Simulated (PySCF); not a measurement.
**How methods differ on the ionisation energy of U⁴⁶⁺**

U⁴⁶⁺ [Kr] 4d10 (1S) → U⁴⁷⁺ [Kr] 4d9 (2D), as a difference of total energies. Computed with PySCF 2.14 in an uncontracted even-tempered set (18 s from 5.6 bohr⁻², ratio 2.5; 12 p from 7.3 bohr⁻², ratio 2.5; 9 d from 7.3 bohr⁻², ratio 2.5; 4 f from 37 bohr⁻², ratio 2.7; 3 g from 55 bohr⁻², ratio 2.7), with no relativity, point nucleus. Correlated levels: outer shells: [Ar] 3d10 frozen; virtual orbitals above 40 to 60 times the deepest correlated orbital energy dropped. The calculations carry no spin-orbit coupling.

| method | ionisation energy (eV) |
| --- | --- |
| UHF | 2591.4 |
| LDA | 2591.4 |
| PBE | 2591.3 |
| PBE0 | 2591.9 |
| r2SCAN | 2592.4 |
| PW91 | 2591.5 |
| MP2 (outer shells) | 2591.8 |

**Question.** Estimate what TPSS gives.

**Answer.** 2590.9 eV, closest to PBE among the rows shown.

**Question.** Estimate what SCS-MP2 (outer shells) gives.

**Answer.** 2591.7 eV, closest to MP2 (outer shells) among the rows shown.

A first-order spin-orbit estimate (lowest level to lowest level, LS coupling) adds -18.847 eV.

The gap to the reference is mostly relativistic.

For comparison: 2578 ± 4 eV (theoretical estimate listed by NIST; NIST Atomic Spectra Database, ionization energies).
